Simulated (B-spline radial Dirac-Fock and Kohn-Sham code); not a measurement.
## Internal conversion coefficients of Am at 375 keV

Z = 95 (americium), transition energy 375 keV. Model: a Dirac-Hartree-Slater potential of the neutral atom with a Latter tail (no hole, which puts coefficients of high multipoles low close above an edge), finite nucleus with surface currents. Program: a radial atomic solver. Subshells that would emit electrons below 1 keV are left out.

```csv
subshell,electron energy (keV),E2,E4,E5,M2,M4
K,250.02,0.0530,0.327,0.776,1.45,6.14
L1,351.19,0.0115,0.259,1.07,0.356,3.40
L2,352.05,0.0274,1.43,6.79,0.0613,1.02
L3,356.49,0.00844,0.269,1.20,0.0217,2.31
M1,368.87,0.00293,0.0786,0.346,0.0903,0.974
M2,369.26,0.00748,0.420,2.07,0.0172,0.305
M3,370.30,0.00245,0.0809,0.370,0.00643,0.752
M4,370.90,3.65e-05,0.00843,0.112,0.000114,0.0189
M5,371.11,1.65e-05,0.00422,0.0409,9.35e-06,0.0119
N1,373.38,0.000824,0.0231,0.103,0.0254,0.282
N2,373.56,0.00208,0.119,0.591,0.00480,0.0868
N3,373.83,0.000685,0.0228,0.105,0.00181,0.216
N4,374.12,1.16e-05,0.00272,0.0366,3.65e-05,0.00615
N5,374.17,5.14e-06,0.00136,0.0133,2.93e-06,0.00388
N6,374.54,1.99e-08,1.48e-06,4.42e-05,1.53e-08,1.12e-05
N7,374.55,2.32e-08,1.39e-06,3.58e-05,1.17e-08,1.36e-06
total,,0.118,3.10,13.9,2.04,15.7
```

Q: For a pure E2 transition, what fraction of decays emits a photon?

A: 1/(1 + α) = 0.894 with the total α = 0.118; the total includes the outer subshells that are not listed.

Values without a named source are computed, but for edge energies of neutral atoms, which are taken from tables.
